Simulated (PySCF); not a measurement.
Input for PySCF:
```python
from pyscf import gto, scf, cc

mol = gto.Mole()
mol.atom = '''
    P     0.00000000    0.00000000    0.00000000
'''
mol.basis = '6-31g*'
mol.charge = 1
mol.spin = 2
mol.verbose = 4
mol.build()

mf = scf.UHF(mol)
mf.kernel()

mycc = cc.CCSD(mf)
mycc.kernel()
print('E(CCSD) = %.10f' % mycc.e_tot)
mf.analyze()
```

### Question
What does this run give for the MP2 correlation energy, coupled-cluster correlation energy (without the perturbative part), number of basis functions, SCF-reference <S^2>, total energy, SCF-reference HOMO energy?

### Answer

- MP2 correlation energy: -0.0532 Eh
- coupled-cluster correlation energy (without the perturbative part): -0.0719 Eh
- number of basis functions: 18
- SCF-reference <S^2>: 2.008
- total energy: -680.791102 Ry
- SCF-reference HOMO energy: -19.69 eV

These values belong to the state on which the SCF converged, which isn't shown to be the lowest.
